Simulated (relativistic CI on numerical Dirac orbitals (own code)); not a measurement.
# Es XI: computed level list

These numbers are calculated, not measured: Dirac-Coulomb-Breit CI, separate exchange-only KLI orbitals for each configuration, QED by a radiative potential, unscaled Slater integrals (own radial code, finite nucleus).

CI space (outside the closed core [Xe] 4f14 5d10 6s2): 5f7 6p2, 5f9, 5f8 6d, 5f8 7s. The list is cut by size and lacks configurations that can hold low levels.

```csv
No.,Configuration,Term,J,E (cm⁻¹),%,Next component (%),jj configuration (%)
1,5f7 6p2,10P°,7/2,0.0,31,21 8S°,5f5/2^4 5f7/2^3 6p1/2^2 (32)
2,5f7 6p2,4D°,7/2,26443.3,9,9 4H°,5f7/2 6p1/2^2 (70)
3,5f7 6p2,6D°,5/2,34716.3,18,14 8D°,5f5/2^5 5f7/2^2 6p1/2^2 (60)
4,5f7 6p2,6I°,7/2,36562.1,25,15 4H°,5f5/2^5 5f7/2^2 6p1/2^2 (61)
5,5f7 6p2,6I°,9/2,38164.1,19,11 4H°,5f5/2^5 5f7/2^2 6p1/2^2 (76)
6,5f7 6p2,6P°,3/2,40134.6,27,23 8D°,5f5/2^4 5f7/2^3 6p1/2^2 (43)
7,5f7 6p2,6I°,17/2,42385.0,30,19 4K°,5f5/2^5 5f7/2^2 6p1/2^2 (55)
8,5f7 6p2,6I°,11/2,43371.7,22,14 8K°,5f5/2^5 5f7/2^2 6p1/2^2 (42)
9,5f7 6p2,6I°,13/2,45417.6,20,10 8I°,5f5/2^5 5f7/2^2 6p1/2^2 (38)
10,5f7 6p2,6D°,9/2,45689.1,14,11 6I°,5f5/2^4 5f7/2^3 6p1/2^2 (63)
11,5f7 6p2,6I°,15/2,46384.3,24,12 8H°,5f5/2^4 5f7/2^3 6p1/2^2 (48)
12,5f7 6p2,4D°,7/2,49557.3,13,12 6D°,5f5/2^5 5f7/2^2 6p1/2^2 (50)
13,5f7 6p2,6G°,5/2,52283.7,14,14 6H°,5f5/2^5 5f7/2^2 6p1/2^2 (46)
14,5f7 6p2,6I°,7/2,53902.8,12,10 8K°,5f5/2^4 5f7/2^3 6p1/2^2 (48)
15,5f7 6p2,6G°,11/2,54944.1,16,13 6F°,5f5/2^4 5f7/2^3 6p1/2^2 (43)
16,5f7 6p2,6D°,5/2,55367.5,16,13 8D°,5f5/2^4 5f7/2^3 6p1/2^2 (40)
17,5f7 6p2,6D°,1/2,55378.7,43,37 8F°,5f5/2^4 5f7/2^3 6p1/2^2 (52)
18,5f7 6p2,6D°,3/2,56452.4,18,15 6P°,5f5/2^4 5f7/2^3 6p1/2^2 (58)
19,5f7 6p2,4F°,9/2,56843.7,11,11 6D°,5f5/2^5 5f7/2^2 6p1/2^2 (47)
20,5f7 6p2,6G°,3/2,57776.2,25,16 4F°,5f5/2^4 5f7/2^3 6p1/2^2 (49)
21,5f7 6p2,4N°,17/2,58883.2,22,15 2M°,5f5/2^4 5f7/2^3 6p1/2^2 (51)
22,5f7 6p2,4H°,13/2,61227.0,14,14 6H°,5f5/2^5 5f7/2^2 6p1/2^2 (52)
23,5f7 6p2,4G°,11/2,61556.4,15,11 4H°,5f5/2^5 5f7/2^2 6p1/2^2 (50)
24,5f7 6p2,6G°,13/2,61814.0,16,14 4H°,5f5/2^5 5f7/2^2 6p1/2^2 (39)
25,5f7 6p2,4G°,9/2,63953.0,10,9 6H°,5f5/2^4 5f7/2^3 6p1/2^2 (43)
26,5f7 6p2,6F°,1/2,63955.3,40,29 4D°,5f5/2^4 5f7/2^3 6p1/2^2 (42)
27,5f7 6p2,4G°,7/2,64058.0,13,11 6H°,5f5/2^5 5f7/2^2 6p1/2^2 (43)
28,5f7 6p2,6G°,7/2,65226.6,12,9 6F°,5f5/2^4 5f7/2^3 6p1/2^2 (51)
29,5f7 6p2,4I°,15/2,67860.1,17,17 6H°,5f5/2^5 5f7/2^2 6p1/2^2 (52)
30,5f7 6p2,6H°,5/2,67950.5,19,16 4G°,5f5/2^4 5f7/2^3 6p1/2^2 (62)
```

Energies count from the lowest computed level; ° marks odd parity. Filled j subshells are mostly left out of the jj labels.

The mean weight of the leading LS term, summed over parents, in these 30 levels is 20 %, and that of the leading jj configuration (from the same eigenvectors) 50 %, so jj coupling describes them better and the LS labels are nominal.

At this charge energies of transitions that change n are usually good to better than 1 %, and those within a shell (Δn = 0) to a few per cent. Terms inside the open d or f shell come out 10 to 20 % too wide with unscaled integrals. Levels and lines within the n = 5 or 6 shells can be off by up to 10 % or somewhat more, and those that change n by about 2 %, since core polarisation is missing.

LS names give the leading component of a level, which can be under half, so a name can repeat, a term be missing and a line seem to break the LS rules.

The calculation behind this took 27 s of wall time on one thread (processor not recorded).
